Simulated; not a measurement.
Q: Charge is removed step by step from the 5f down level of Cf3+, starting from [Rn] 5f(up 7, down 2). All-electron calculation, scalar-relativistic Kohn-Sham, BLYP, spin-polarised, spherical densities, finite nucleus; Fermi nuclear charge, rms radius 5.84 fm (estimated from 0.836 A^(1/3) + 0.57 fm). Program: a radial shooting solver on a logarithmic mesh with Libxc functionals. At the starting occupation the eigenvalue is -30.966 eV. Estimate the energy to remove one whole electron from this level, the eigenvalue at the end, and how far E(n) bends from a straight line.

A: Delta-SCF 38.676 eV; final eigenvalue -46.513 eV; the deviation from the straight line is -1.944 eV at 0.5 electron removed, the largest on the grid computed. Slater's transition state (half an electron removed) gives 38.571 eV. Integrating minus the eigenvalue over the occupation (Janak's theorem) gives 38.627 eV. In this scalar-relativistic scheme the density is built from large components alone, so the theorem holds only approximately. The mean slope of the eigenvalue, de/dn, is 15.5 eV per electron. Ionisation energy of Cf3+ in the NIST Atomic Spectra Database: 37.7 eV (semi-empirical).

Beside tabulated values, note that scalar-relativistic runs lack spin-orbit coupling.

Time and hardware: 11 timed runs behind this took 0.28 to 0.3 s of wall time each (median 0.29 s), on one thread (processor not recorded).
